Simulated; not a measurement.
Species: Ge10H16 nanodot (charge 0, multiplicity 1).

Q: What HOMO–LUMO gap, vertical ionisation energy (Delta-SCF) and HOMO does PBE-D3(BJ)/def2-SVP give?

A: 
```json
{
 "HOMO–LUMO gap": "5.12 eV",
 "vertical ionisation energy (Delta-SCF)": "8.29 eV",
 "HOMO": "-6.53 eV"
}
```
